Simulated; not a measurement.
Computed with an electronic-structure code on PBE0-D4/def2-TZVP structures; ΔE is electronic, products minus reactants. CCSD(T)/CBS is the MP2 limit (def2-TZVPP, def2-QZVPP) plus CCSD(T) − MP2 in def2-TZVPP, frozen cores. Functionals use def2-TZVPP. B3LYP here is the variant with VWN-RPA as its local correlation; programs differ in this. For Ga outer-core shells are correlated without core-valence functions, which leaves a few kJ/mol of doubt a bond. Scalar relativity is left out up to krypton. One conformer a species, not always the lowest.

Consider the isomerisation: `C=[C](N)[GaH][CH3]` → `C=CN[CH2][GaH2]`.

```
             level  ΔE (kJ/mol)  difference from CCSD(T)/CBS
            PBE-D4         30.2                        -13.7
           PBE0-D4         31.3                        -12.6
          B3LYP-D4         41.7                         -2.2
           ωB97X-V         35.8                         -8.1
           ωB97M-V         37.8                         -6.1
            B2PLYP         44.1                          0.2
               PBE         34.1                         -9.8
            r2SCAN         30.8                        -13.1
     HF/def2-TZVPP         59.4                         15.5
    MP2/def2-TZVPP         38.6                         -5.3
SCS-MP2/def2-TZVPP         42.9                         -1.0
CCSD(T)/def2-TZVPP         38.6                         -5.3
     HF/def2-QZVPP         60.5                         16.6
    MP2/def2-QZVPP         42.0                         -1.9
     MP2/CBS(def2)         43.9                          0.0
    CCSD/CBS(def2)         48.9                          5.0
       CCSD(T)/CBS         43.9                            0
```

Largest T1 diagnostic among the species: 0.015.

In def2-TZVPP, CCSD(T) changes the Hartree–Fock value by −20.8 kJ/mol (the triples alone add −5.0 kJ/mol) and MP2 changes it by −20.9 kJ/mol. The D4 term adds −6.4 kJ/mol with B3LYP and −3.1 kJ/mol with PBE0; it sums over pairs of atoms, weighted by their polarisabilities, and B3LYP, whose exchange is more repulsive, gets the larger term.

CCSD(T)/CBS has its own doubt, a few kJ/mol and more with outer-core shells, so smaller differences from it don't rank the levels.

Wall-clock times of runs on species here (13 atoms): PBE0-D4/def2-TZVPP single point (2 runs), 3 to 3.6 s each; wB97X-V/def2-TZVPP single point (2 runs), 3.3 to 3.6 s each; PBE-D4/def2-TZVPP single point (2 runs), 3 to 7 s each; CCSD(T)/def2-TZVPP single point (2 runs), 5.5 to 7 s each; MP2/def2-QZVPP single point (2 runs), 6 to 8 s each; PBE0-D4/def2-TZVP relaxation (2 runs), 21 to 38 s each. They ran on one NVIDIA H100 GPU, with 2 threads of AMD EPYC 7R13. The hosts and some GPUs were shared, so the times are rough. The program was a development build.
